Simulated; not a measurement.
A set of 12 reactions (ligand exchange), with CCSD(T)/CBS values in kJ/mol:

```json
{"reaction": "`C[O][Mg][S]C` + H–F → `C[O][Mg][F]` + CH₃SH", "ΔE": "-60.7"}
{"reaction": "`S[SiH]1C[SiH2]N1` + H–F → `F[SiH]1C[SiH2]N1` + H₂S", "ΔE": "-81.9"}
{"reaction": "`[CH3][Nb]([NH2])(=[O])[F]` + NH₃ → `[NH2][Nb]([NH2])(=[O])[F]` + CH₄", "ΔE": "-99.7"}
{"reaction": "`C[O][Mg][S]C` + HBr → `C[S][Mg][Br]` + CH₃OH", "ΔE": "-89.7"}
{"reaction": "`C[B](F)[GeH2][Cl]` + `[SH][GeH3]` → `[Cl][GeH2][S][GeH3]` + `CBF`", "ΔE": "-67.9"}
{"reaction": "`C[SiH2][SiH2][SiH3]` + `[CH2]1[NH][AlH]1` → `[SiH3][SiH2][N]1[CH2][AlH]1` + `C[SiH3]`", "ΔE": "-60.9"}
{"reaction": "`N[SiH2][SiH](N)F` + HCl → `N[SiH2][SiH](N)Cl` + H–F", "ΔE": "32.9"}
{"reaction": "`FC[S][GaH2]` + NH₃ → `[NH2][GaH2]` + `FCS`", "ΔE": "45.0"}
{"reaction": "`[SiH3][O][Al]([Cl])[O][SiH3]` + `OC[TeH]` → `[SiH3]OC[TeH]` + `[OH][Al]([Cl])[O][SiH3]`", "ΔE": "23.1"}
{"reaction": "`[SiH3][O][Al]([Cl])[O][SiH3]` + `CBNC` → `CBN(C)[SiH3]` + `[OH][Al]([Cl])[O][SiH3]`", "ΔE": "75.6"}
{"reaction": "`O[SiH2]/C=C/[SiH3]` + NH₃ → `N[SiH2]/C=C/[SiH3]` + H₂O", "ΔE": "40.4"}
{"reaction": "`C[CH2][Mg][O][SiH3]` + H–F → `[F][Mg][O][SiH3]` + `CC`", "ΔE": "-201.0"}
```

Calculated with an electronic-structure code (gas phase, PBE0-D4/def2-TZVP geometries, no zero-point term in ΔE). CBS: MP2 limit from def2 TZ/QZ plus the TZ coupled-cluster correction, frozen cores. This one scheme is used for every species. Double bonds are as drawn, so ΔE can hold a change between cis and trans. DFT in def2-TZVPP. B3LYP here is the variant with VWN-RPA as its local correlation; programs differ in this. def2 core potentials past Kr. For Br, Ga, Ge, Mg, Nb, Te outer-core shells are correlated without core-valence functions, which leaves a few kJ/mol of doubt a bond. Scalar relativity is left out up to krypton. One conformer a species, not always the lowest.

Task: Give the mean, mean absolute and largest difference (level minus CCSD(T)/CBS, kJ/mol) for: PBE-D4, PBE0-D4, B3LYP-D4, ωB97M-V, B2PLYP, PBE, r2SCAN, B3LYP, MP2/def2-TZVPP, SCS-MP2/def2-TZVPP, CCSD/def2-TZVPP, CCSD(T)/def2-TZVPP, MP2/def2-QZVPP, MP2/CBS(def2). (Estimate.)

Result: Computed: 
```csv
level,mean,mean absolute,largest
PBE-D4,2.2,5.5,18.9
PBE0-D4,1.5,4.7,13.7
B3LYP-D4,-1.1,3.8,-8.5
ωB97M-V,-1.5,2.8,-6.4
B2PLYP,-1.7,5.8,-11.3
PBE,2.5,4.1,20.8
r2SCAN,-0.8,5.1,-12.9
B3LYP,-0.6,7.9,-15.0
MP2/def2-TZVPP,-2.3,3.1,-9.7
SCS-MP2/def2-TZVPP,-2.5,5.0,-12.2
CCSD/def2-TZVPP,-0.2,3.7,-7.8
CCSD(T)/def2-TZVPP,0.1,1.6,4.5
MP2/def2-QZVPP,-2.6,3.5,-9.3
MP2/CBS(def2),-2.4,3.7,-9.8
```

The largest T1 diagnostic in the set is 0.022, for `[NH2][Nb]([NH2])(=[O])[F]` (customary mark 0.02).

CCSD(T)/CBS is a level of theory with its own doubt, and the functionals carry their triple-zeta basis error, so these figures describe this set and don't rank the functionals.

Wall-clock times of runs on species here (2 to 15 atoms): PBE-D4/def2-TZVPP single point (40 runs), 0.2 to 4.5 s each on 2 to 4 threads; B3LYP-D4/def2-TZVPP single point (40 runs), 0.25 to 9.5 s each on 2 to 4 threads; wB97M-V/def2-TZVPP single point (40 runs), 0.55 to 21 s each on 2 to 4 threads; CCSD(T)/def2-QZVPP single point (12 runs), 0.75 s to 4.8 min each on 2 to 4 threads, plus one NVIDIA H100 GPU for one of the runs; PBE0-D4/def2-TZVP relaxation (40 runs), 0.6 s to 3.3 min each on 2 to 4 threads; PBE0-D4/def2-TZVP vibrational analysis (37 runs), 0.8 s to 4.8 min each on 2 to 4 threads. They ran on various AMD EPYC, Arm Neoverse and Intel Xeon processors (where recorded). Some hosts and some GPUs were shared, and the program was a development build.
